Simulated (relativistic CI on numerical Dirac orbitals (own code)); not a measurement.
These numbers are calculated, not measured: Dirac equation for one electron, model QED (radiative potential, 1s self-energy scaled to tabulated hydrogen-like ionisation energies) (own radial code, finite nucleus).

Configuration list: 1s, 2s, 2p, 3s, 3p, 3d, 4s, 4p, 4d, 4f, 5s, 5p, 5d, 5f, 5g, 6s, 6p, 6d. Levels of other configurations are missing.

Outline of the computed level scheme of Ac LXXXIX. Lowest level of each configuration: 1s ²S1/2 at 0 eV; 2p ²P°1/2 at 90488 eV; 2s ²S1/2 at 90548 eV; 3p ²P°1/2 at 108484 eV; 3s ²S1/2 at 108502 eV; 3d ²D3/2 at 109642 eV; 4p ²P°1/2 at 114609 eV; 4s ²S1/2 at 114617 eV; 4d ²D3/2 at 115092 eV.

Some strong electric-dipole decays among the lowest 14 levels: 2p ²P°1/2 → 1s ²S1/2 (4.1e+16 s⁻¹); 2p ²P°3/2 → 1s ²S1/2 (3.5e+16 s⁻¹); 3p ²P°3/2 → 1s ²S1/2 (9.9e+15 s⁻¹); 3p ²P°1/2 → 1s ²S1/2 (9.3e+15 s⁻¹); 4p ²P°3/2 → 1s ²S1/2 (4.1e+15 s⁻¹); 3d ²D3/2 → 2p ²P°1/2 (4.0e+15 s⁻¹); 3d ²D5/2 → 2p ²P°3/2 (4.0e+15 s⁻¹); 4p ²P°1/2 → 1s ²S1/2 (3.5e+15 s⁻¹).

Timing: a run of the calculation behind this took 1.2 s of wall time on one thread (processor not recorded).
